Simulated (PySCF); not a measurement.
Substituent effects on chemical shifts

Parent skeleton `[BH:1]1[CH2:2][CH2:3][CH2:4][CH2:5][CH2:6]1`; one hydrogen on atom 2 is replaced by X. Hydrogens on one atom are averaged.

Method: GIAO PBE0/pcSseg-1 shieldings, geometry: PBE0-D3(BJ)/def2-SVP, in PySCF 2.14 (non-relativistic Hamiltonian, one computed conformer, equivalent nuclei averaged, no solvent).

References, each an isolated molecule treated in the same way: BF3·OEt2 for 11B (σ = 100.73 ppm); 13C (σ = 184.41 ppm) and 1H (σ = 31.27 ppm) against TMS.

Parent (X = H): B1 87.2, C2 30.6, C3 25.4, C4 29.7, C5 25.4, C6 30.6, H(B1) 7.58, H(C2) 1.43, H(C3) 1.55 ppm. Effects are Δδ = δ(X) − δ(H), positive for deshielding.

Task: Order these by the shift of C3, most shielded first.
A. X = C2H5
B. X = BCl2
C. X = CHF2
D. X = SSiH3
E. X = vinyl

Result: C (+0.1 ppm), B (+2.4 ppm), A (+5.0 ppm), E (+7.0 ppm), D (+11.0 ppm).

Task: Order these by the shift of C2, most shielded first.
A. X = SSiH3
B. X = tBu
C. X = CHF2
D. X = OiPr
E. X = BCl2

Result: A (+13.6 ppm), C (+18.6 ppm), B (+22.9 ppm), E (+27.7 ppm), D (+47.2 ppm).

Run times: 9 timed runs behind this (PBE0/pcSseg-1 NMR shielding; inputs of 17 to 29 atoms) took 15 to 88 s of wall time each (median 70 s), on one thread of various Arm Neoverse and Intel Xeon processors (where recorded). Some hosts were shared with other jobs, which can slow a run.
